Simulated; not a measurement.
Problem. Coherent X-ray form factor from a spherical all-electron density. All-electron calculation, Dirac Kohn-Sham, BLYP, spin-unpolarised, spherical densities, finite nucleus; Fermi nuclear charge, rms radius of each element as measured or else 0.836 A^(1/3) + 0.57 fm. Program: a radial shooting solver on a logarithmic mesh with Libxc functionals.

sin(theta)/lambda (1/angstrom),f0 (electrons)
0.05,59.903
0.1,59.612
0.15,59.131
0.2,58.469
0.25,57.633
0.3,56.636
0.4,54.213
0.5,51.326
0.6,48.115
0.8,41.275
1,34.675
1.25,27.713
1.5,22.574
2,16.755

The species is in the configuration that NIST lists as its ground one. Which atom or ion scatters so?

Solution. The actinium ion Ac29+, [Kr] 4d10 4f14. Extrapolating in s^2 from the first two rows gives f0(0) = 60.0, near the electron count 60; among species with that count, the fall with angle is slower the higher Z, and the table is that of Z = 89; from so few rows the species is fixed only to a neighbour or two.

The run behind this needed 0.13 s (wall time) on one thread (processor not recorded).
